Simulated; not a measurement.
Results at the PBE0-D4/def2-TZVP geometry: size of the dipole moment (ωB97M-V/def2-TZVPP) 5.12 D; HOMO energy (PBE0/def2-TZVPP) -7.39 eV; size of the dipole moment (B3LYP/def2-TZVPP) 5.08 D.

(1) Which molecule gave them?
A. `C[O+](C)[AlH3-]`
B. `[SH2+][InH3-]`
C. `C[B-]([OH2+])(Cl)Cl`
D. `[CH3][AlH-]([CH3])[OH2+]`

## Answers

(1) A. The others give `C[B-]([OH2+])(Cl)Cl`: 3.89, -8.29, 3.85; `[SH2+][InH3-]`: 2.90, -7.62, 2.97; `[CH3][AlH-]([CH3])[OH2+]`: 4.06, -7.06, 4.04.

B3LYP here is the variant with VWN-RPA as its local correlation; programs differ in this.

Wall-clock times of runs on species here: PBE0-D4/def2-TZVP vibrational analysis (4 runs), 18 s to 2.3 min each. They ran on 2 to 4 threads of various AMD EPYC and Arm Neoverse processors, plus one NVIDIA H100 GPU for 2 of the runs. Shared hosts and GPUs; development build.
